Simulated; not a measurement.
Reactions of `CC(C)BN`.

Isolated molecules relaxed with PBE0-D4/def2-TZVP; ΔE leaves out vibrations. CBS: MP2 limit from def2 TZ/QZ plus the TZ coupled-cluster correction, frozen cores. This one scheme is used for every species. DFT in def2-TZVPP. For Ge outer-core shells are correlated without core-valence functions, which leaves a few kJ/mol of doubt a bond. Scalar relativity is left out up to krypton. Each species was taken in one conformer, which may not be the lowest.

| reaction | ωB97X-V (kJ/mol) | PBE0-D4 (kJ/mol) | PBE-D4 (kJ/mol) | LDA (SPW92) (kJ/mol) | CCSD(T)/CBS(def2) (kJ/mol) |
| --- | --- | --- | --- | --- | --- |
| `CC(C)BN` + HCl → `NBCl` + propane | -100 | -100 | -99 | -95 | -97 |
| `CC(C)BN` + GeH₄ → `N[BH][GeH3]` + propane | -2 | -6 | -8 | -2 | -5 |
| `CC(C)BN` + HCl → `CC(Cl)BN` + CH₄ | -1 | -2 | -6 | 1 | 0 |
| `CC(C)BN` + H₂O → `CC(C)BO` + NH₃ | -4 | 0 | -1 | 2 | -1 |
| `CC(C)BN` + HCl → `CC(C)BCl` + NH₃ | 36 | 36 | 36 | 46 | 35 |

Largest T1 diagnostic: 0.013, for `N[BH][GeH3]`.

Wall-clock times of runs on species here: PBE0-D4/def2-TZVP vibrational analysis (12 runs), 0.8 s to 3.7 min each. They ran on 2 to 4 threads of various AMD EPYC and Arm Neoverse processors (where recorded). Some shared hosts; development build.
